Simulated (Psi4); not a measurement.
Intended: Cl₃In, charge -1, doublet, geometry from GFN2-xTB (such geometries of metal compounds can be far from the true shape) (a state made from the parent by changing its charge; the spin is typed, not shown lowest) (all electrons, no relativity) (a gas-phase anion, which may not be bound at this level), HF/3-21G in Psi4.

Here is a job for Psi4.
```
memory 2 GB

molecule mol {
-1 2
In   -0.08596373   -0.39190952   -0.26174364
Cl    2.34211269    0.17501297   -0.18886085
Cl   -0.83055002   -0.66027628    2.10380886
Cl   -1,26378487    1.61488486   -1.16051046
}

set {
  basis 3-21g
  reference uhf
  scf_type pk
}

energy('scf')
print_variables()
```

The log (banner, timings and long lists left out):

```
Traceback (most recent call last):
  File "psi4", line 375, in <module>
  File "<string>", line 15, in <module>
  File "site-packages/psi4/driver/molutil.py", line 285, in geometry
  File "site-packages/qcelemental/molparse/from_string.py", line 263, in from_string
  File "site-packages/qcelemental/molparse/from_string.py", line 237, in from_string
  File "site-packages/qcelemental/molparse/from_string.py", line 218, in parse_as_psi4_ish

qcelemental.exceptions.MoleculeFormatError: Unprocessable Molecule remnants under [psi4, xyz, xyz+, psi4+]:
Cl   -1,26378487    1.61488486   -1.16051046

Printing out the relevant lines from the Psithon --> Python processed input file:
    from psi4.driver.wrapper_database import database, db, DB_RGT, DB_RXN
    from psi4.driver.wrapper_autofrag import auto_fragments
    psi4_io = core.IOManager.shared_object()
    core.set_memory_bytes(2000000000)

--> mol = geometry("""
    -1 2
    In   -0.08596373   -0.39190952   -0.26174364
    Cl    2.34211269    0.17501297   -0.18886085
    Cl   -0.83055002   -0.66027628    2.10380886
    Cl   -1,26378487    1.61488486   -1.16051046

!------------------------------------------------------------------!
!                                                                  !
!  Unprocessable Molecule remnants under [psi4, xyz, xyz+, psi4+]: !
! Cl   -1,26378487    1.61488486   -1.16051046                     !
!                                                                  !
!------------------------------------------------------------------!
```

Why isn't this the intended calculation, and what should change?

A coordinate of atom 4 has a decimal comma. The program stops before any SCF cycle: `qcelemental.exceptions.MoleculeFormatError: Unprocessable Molecule remnants under [psi4, xyz, xyz+, psi4+]:`. Mend: use a decimal point.
```diff
 -1 2
-In   -0.08596373   -0.39190952   -0.26174364
-Cl    2.34211269    0.17501297   -0.18886085
-Cl   -0.83055002   -0.66027628    2.10380886
-Cl   -1,26378487    1.61488486   -1.16051046
+In   -0.085964   -0.391910   -0.261744
+Cl    2.342113    0.175013   -0.188861
+Cl   -0.830550   -0.660276    2.103809
+Cl   -1.263785    1.614885   -1.160510
 }
```
The mended run converges to -7087.28077 Eh.
